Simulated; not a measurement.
Species: Pu40+. Configuration: [Kr] 4d10 4f8. Calculated with a radial shooting solver on a logarithmic mesh with Libxc functionals: Dirac Kohn-Sham, PBE, spin-unpolarised, spherical densities, finite nucleus; open shells fill j = l - 1/2 first; Fermi nuclear charge, rms radius 5.8948 fm.

Radial electron density D(r) = 4 pi r^2 rho(r):

| r (bohr) | D(r) (e/bohr) |
|---|---|
| 0.000534 | 11.08 |
| 0.0006788 | 15.41 |
| 0.000863 | 21.23 |
| 0.001097 | 28.92 |
| 0.001406 | 39.26 |
| 0.001787 | 51.92 |
| 0.002272 | 67.28 |
| 0.002888 | 85.03 |
| 0.003672 | 104.1 |
| 0.004668 | 122.7 |
| 0.005934 | 137.8 |
| 0.007543 | 146.3 |
| 0.009666 | 146.1 |
| 0.01229 | 138.5 |
| 0.01562 | 130.0 |
| 0.01986 | 130.5 |
| 0.02525 | 145.9 |
| 0.03209 | 169.8 |
| 0.0408 | 182.4 |
| 0.05186 | 170.2 |
| 0.06646 | 149.4 |
| 0.08449 | 153.8 |
| 0.1074 | 173.8 |
| 0.1365 | 159.7 |
| 0.1736 | 113.5 |
| 0.2207 | 97.62 |
| 0.2805 | 108.9 |
| 0.3566 | 86.00 |
| 0.457 | 35.86 |
| 0.5809 | 7.563 |
| 0.7385 | 0.7067 |
| 0.9388 | 0.02457 |

D(r) has 4 maxima, at r = 0.00850, 0.0411, 0.114, 0.283 bohr, and minima at 0.0176, 0.0726, 0.210 bohr, inside which lie 2.09, 10.94, 30.26 electrons.

Run time: the run behind this took 0.12 s (wall time) on one thread (processor not recorded).
